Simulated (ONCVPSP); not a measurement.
**Ra: ONCV pseudisation with PBE, scalar-relativistic reference atom.**

ONCVPSP 4.0.1 input, shortened (lines: element, Z, core and valence counts, functional; n l f; lmax; l rc ep ncon nbas qcut; lloc lpopt rc5 dvloc0; l nproj debl; icmod fcfact rcfact), PBE, scalar-relativistic:

```
  Ra 88.00   13    3        4      upf
    1    0    2.00
    2    0    2.00
    2    1    6.00
    3    0    2.00
    3    1    6.00
    3    2   10.00
    4    0    2.00
    4    1    6.00
    4    2   10.00
    4    3   14.00
    5    0    2.00
    5    1    6.00
    5    2   10.00
    6    0    2.00
    6    1    6.00
    7    0    2.00
    3
    0    3.15    0.00    3    7    3.30
    1    2.20    0.00    4    7    3.10
    2    2.70    0.16    4    7    3.70
    3    2.45    0.04    4    8    4.60
    4    5    1.80    6.00
    0    2    2.40
    1    3    1.60
    2    2    3.50
    3    1    1.30
    1    0.55    0.00
```

In the d channel the program set the typed energies aside and used 0.050, 3.550 Ha.

Task: Does the generator finish with these settings?

Result: Yes, a potential is produced and its reference levels are reproduced.

Task: Estimate the cutoffs (Ha) at which the residual kinetic energy of the hardest occupied pseudo-wave falls to 1 and 0.1 mHa per electron.

Result: 25 Ha and 30 Ha.

Task: Does the potential have ghost states?

Result: No bound ghost flagged; GHOST(+) flags only above 600 eV.

Task: Which valence shell sets the plane-wave cutoff?

Result: 6p: 25 Ha for 1 mHa per electron, against 2 Ha for 6s.

Task: Tests: 6s2 6p6 7s1; 6s2 6p6 7s0; 6s2 6p6 7s1.5; 6s2 6p6 7s0 7p2. Which has the largest error in its energy relative to the reference configuration, and how large is it?

Result: 6s2 6p6 7s0, with -10 meV (all-electron minus pseudo) on +15.59 eV.

Cost: the ONCVPSP run behind this needed 8.9 s (wall time) on one thread (processor not recorded).
